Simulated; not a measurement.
Cost and result for the atomization energy of C₇H₁₄N₂, SMILES `C/N=C(C)/C=C(/C)NC` (23 atoms, 22 bonds).

```xyz
23

C     1.9275    2.2834   -0.0995
N     1.0530    1.1440   -0.0225
C    -0.1326    1.2237   -0.5386
C    -0.6235    2.4730   -1.2198
C    -1.0398    0.1159   -0.4828
C    -0.7569   -1.0931    0.1041
C    -1.7676   -2.1924    0.1201
N     0.4321   -1.3235    0.6768
C     0.8151   -2.5343    1.3413
H     1.5183    3.1674    0.4093
H     2.1448    2.5827   -1.1343
H     2.8788    2.0425    0.3779
H    -0.6058    3.3220   -0.5302
H    -1.6396    2.3526   -1.5926
H     0.0252    2.7359   -2.0603
H    -2.0158    0.2378   -0.9315
H    -1.3916   -3.0806   -0.3963
H    -2.6857   -1.8725   -0.3689
H    -2.0066   -2.4935    1.1443
H     1.0591   -0.5055    0.6238
H     1.8529   -2.4403    1.6602
H     0.2104   -2.7358    2.2335
H     0.7482   -3.4094    0.6861
```

Total charge 0; spin multiplicity 1. The geometry is a stationary point of PBE0-D4/def2-TZVP. It is one conformer, not always the lowest. Program: an electronic-structure code. All runs use 4 threads of an AMD EPYC 7R13 on a shared host and a share of an NVIDIA H100 80 GB. Times are those of one run each, without the atoms' runs, and a repeat can differ threefold. Electronic energies, without spin–orbit coupling; frozen cores. CCSD(T)/CBS adds CCSD(T) − MP2 in def2-TZVPP to the MP2 limit, and its time is that of the two runs behind it. T1 = 0.014. HSE06 is the plane-wave form, built on full-range PBE exchange.

CCSD(T)/CBS is a level of theory with its own doubt, some kJ/mol a heavy atom from the limit and from the frozen cores, so smaller differences don't rank the functionals.

```csv
level,functions,wall time
LDA (SPW92)/def2-TZVPP,475,1.9 s
revPBE-D4/def2-TZVPP,475,2.2 s
BHLYP-D4/def2-TZVPP,475,2.3 s
r2SCANh-D4/def2-TZVPP,475,2.4 s
BLYP-D4/def2-TZVPP,475,2.5 s
HSE06-D4/def2-TZVPP,475,2.5 s
r2SCAN-D4/def2-TZVPP (with forces),475,2.9 s
CCSD(T)/def2-SVP,196,2.9 s
ωB97X-V/def2-TZVPP,475,3 s
B2PLYP/def2-TZVPP,475,3.6 s
MP2/def2-QZVPP,933,4.7 s
CCSD(T)/def2-TZVPP,475,29 s
CCSD(T)/CBS(def2),–,34 s
```

Problem. What atomization energy does each give, and how far from CCSD(T)/CBS? (An estimate is asked.)

Solution. Computed: 
```json
{"level": "LDA (SPW92)/def2-TZVPP", "atomization (kcal/mol)": "2588.7", "difference from CCSD(T)/CBS": "349.5", "per bond": "15.9"}
{"level": "revPBE-D4/def2-TZVPP", "atomization (kcal/mol)": "2259.3", "difference from CCSD(T)/CBS": "20.1", "per bond": "0.9"}
{"level": "BHLYP-D4/def2-TZVPP", "atomization (kcal/mol)": "2185.6", "difference from CCSD(T)/CBS": "-53.6", "per bond": "-2.4"}
{"level": "r2SCANh-D4/def2-TZVPP", "atomization (kcal/mol)": "2238.9", "difference from CCSD(T)/CBS": "-0.3", "per bond": "0.0"}
{"level": "BLYP-D4/def2-TZVPP", "atomization (kcal/mol)": "2255.6", "difference from CCSD(T)/CBS": "16.4", "per bond": "0.7"}
{"level": "HSE06-D4/def2-TZVPP", "atomization (kcal/mol)": "2271.2", "difference from CCSD(T)/CBS": "32.0", "per bond": "1.5"}
{"level": "r2SCAN-D4/def2-TZVPP (with forces)", "atomization (kcal/mol)": "2251.9", "difference from CCSD(T)/CBS": "12.7", "per bond": "0.6"}
{"level": "CCSD(T)/def2-SVP", "atomization (kcal/mol)": "2145.8", "difference from CCSD(T)/CBS": "-93.4", "per bond": "-4.2"}
{"level": "ωB97X-V/def2-TZVPP", "atomization (kcal/mol)": "2248.9", "difference from CCSD(T)/CBS": "9.7", "per bond": "0.4"}
{"level": "B2PLYP/def2-TZVPP", "atomization (kcal/mol)": "2226.4", "difference from CCSD(T)/CBS": "-12.8", "per bond": "-0.6"}
{"level": "MP2/def2-QZVPP", "atomization (kcal/mol)": "2250.9", "difference from CCSD(T)/CBS": "11.7", "per bond": "0.5"}
{"level": "CCSD(T)/def2-TZVPP", "atomization (kcal/mol)": "2184.7", "difference from CCSD(T)/CBS": "-54.5", "per bond": "-2.5"}
{"level": "CCSD(T)/CBS(def2)", "atomization (kcal/mol)": "2239.2", "difference from CCSD(T)/CBS": "0.0", "per bond": "0.0"}
```

At CCSD(T), def2-SVP lies −93.3 kcal/mol from the extrapolated value and def2-TZVPP −54.5 kcal/mol: correlation converges slowly with the basis, and small sets miss more of it in the bonded molecule than in its fragments. From PBE to PBE0 (25 % exact exchange), in def2-TZVPP and without D4, the atomization energy moves by −41.7 kcal/mol: exact exchange takes away binding that semilocal exchange gives to molecules. Leaving LDA and LC-ωPBE aside and taking each functional with its dispersion term where it has one, the values, not all of them listed here, spread over 127.5 kcal/mol, from BHLYP-D4 to PBE-D4. LDA lies +288.4 kcal/mol from PBE without D4, its usual overbinding.
